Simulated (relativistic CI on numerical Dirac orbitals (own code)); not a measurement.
# Ra LXXIII: sensitivity of the levels to the model

Base calculation: Dirac-Coulomb-Breit CI, separate exchange-only KLI orbitals for each configuration, model QED (radiative potential, 1s self-energy scaled to tabulated hydrogen-like ionisation energies), unscaled Slater integrals.

Configurations in the expansion (outside the closed core [Ne]): 3s²3p⁴, 3s²3p³3d, 3s3p⁵, 3p⁶, 3s3p⁴3d, 3s3p³3d², 3p⁵3d, 3s²3p²3d4p, 3s²3p³4s, 3s3p³3d4s, 3p⁵4s, 3s²3p³4p, 3p⁵4p, 3s²3p³4d, 3s²3p³4f, 3s3p⁴4s, 3p⁴3d4p, 3s3p⁴4p, 3s3p⁴4d, 3s3p⁴4f, 3s²3p³5s, 3s²3p³5p, 3s²3p²4s4p, 3s²3p³5d, 3s²3p³5f, 3s²3p³5g, 3s3p³4s², 3s3p⁴5s, 3s²3p²3d², 3s²3p3d³, 3s3p²3d³, 3s²3p3d²4s, 3s²3p3d²4p, 3s²3p3d²4d, 3p⁴3d², 3p³3d³, 3p³3d²4s, 3p³3d²4p, 3p³3d²4d, 3s²3p²3d4s, 3s3p²3d²4s, 3s²3p3d4s², 3s²3p3d4s4p, 3s²3p3d4s4d, 3p⁴3d4s, 3p³3d4s², 3p³3d4s4p, 3p³3d4s4d, 3s²3p²4s², 3s3p²3d4s², 3s²3p4s²4p, 3s²3p4s²4d, 3s²3p²4p², 3s²3p3d4p², 3s3p²3d4p², 3s²3p4s4p², 3s²3p4p³, 3s²3p4p²4d, 3s3p³4s4p, 3s3p²3d4s4p, 3s3p²4s²4p, 3s3p²4s4p², 3s3p²4s4p4d. Double excitations out of closed p, d and f shells are left out; levels of such configurations are missing from the list, as are those of other unlisted configurations, and high levels can miss mixing partners. These lack a partner that the ground configuration has and come out too high: 3s²3p³4f, 3s3p⁴4p, 3s3p⁴4d, 3s3p⁴4f, 3s²3p³5s.

Variants: (1) valence Slater integrals scaled by 0.9; (2) only the first 3 configurations. Shifts of the energy above 3s²3p⁴ ³P2, in eV, for the lowest level and the first level of each name with at least 55 % of one term (blank where a level changes its place among those of its configuration and J or its character, or is not in the variant):

| Level | Base | Δ(1) | Δ(2) |
| --- | --- | --- | --- |
| 3s²3p⁴ ³P2 | 0.00 | 0.00 | 0.00 |
| 3s²3p⁴ ¹S0 | 25.16 | -2.28 | +1.35 |
| 3s²3p³3d ³P°0 | 305.56 | +0.19 | -2.16 |
| 3s²3p²3d² ³P0 | 633.86 | -0.58 |  |
| 3s²3p⁴ ³P1 | 816.24 | +0.96 | +1.74 |
| 3s²3p⁴ ¹D2 | 827.58 | -0.23 | +2.24 |
| 3s3p⁵ ³P°2 | 1060.30 | +3.99 | -0.56 |
| 3s²3p³3d ³G°5 | 1294.78 | +0.63 | -1.69 |
| 3s²3p³3d ¹S°0 | 1300.21 | +0.61 | -0.05 |
| 3s3p⁴3d ³P0 | 1385.57 | +1.79 |  |

At this charge energies of transitions that change n are usually good to better than 1 %, and those within a shell (Δn = 0) to a few per cent.

Ionisation energy from the two ground configurations alone: base 9043.43 eV. The NIST ASD value (theoretical) is 9040 eV.

LS names give the leading component of a level, which can be under half, so a name can repeat, a term be missing and a line seem to break the LS rules.

Time and hardware: 3 timed runs behind this took 0.17 to 27 s of wall time each, on one thread of Arm Neoverse N1. The hosts were shared with other jobs, which can slow a run.
